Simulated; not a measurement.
Relaxing a trial structure of C3MgO−

The starting geometry of this gas-phase doublet was optimised with GFN2-xTB.

```xyz
5

C     1.6228   -0.4003    0.6186
C     0.5879   -0.2109   -0.0851
C    -0.4362   -0.2009   -1.0243
Mg   -0.8113    1.3862    0.8439
O    -1.4469    0.5838   -0.8633
```

Question: Where would you expect an optimisation with r2SCAN-D4/def2-SVPD to take it?

Answer: A new bond forms, giving a structure given below by its coordinates. Contacts that close: C1–Mg4 (3.03 → 2.40 Å).

The energy falls by 0.16 eV over 11 steps:

| step | E − E(last) (eV) |
| --- | --- |
| 1 | 0.156 |
| 2 | 0.123 |
| 3 | 0.088 |
| 4 | 0.072 |
| 5 | 0.025 |
| 7 | 0.005 |
| 8 | 0.001 |
| 9 | 0.000 |
| 10 | 0.000 |
| 11 | 0.000 |

Final geometry (Å):

```json
{"atom": "C", "x (Å)": "1.3838", "y (Å)": "-0.1390", "z (Å)": "0.7574"}
{"atom": "C", "x (Å)": "0.5782", "y (Å)": "-0.2943", "z (Å)": "-0.2097"}
{"atom": "C", "x (Å)": "-0.4872", "y (Å)": "-0.2690", "z (Å)": "-1.1655"}
{"atom": "Mg", "x (Å)": "-0.5505", "y (Å)": "1.2767", "z (Å)": "0.9392"}
{"atom": "O", "x (Å)": "-1.4081", "y (Å)": "0.5836", "z (Å)": "-0.8316"}
```

The end wasn't checked by frequencies. Open shells are spin-unrestricted. Run with an electronic-structure code, 4.2 min on 2 threads of Intel(R) Xeon(R) Processor @ 2.50GHz (Skylake/Cascade Lake) (shared host).
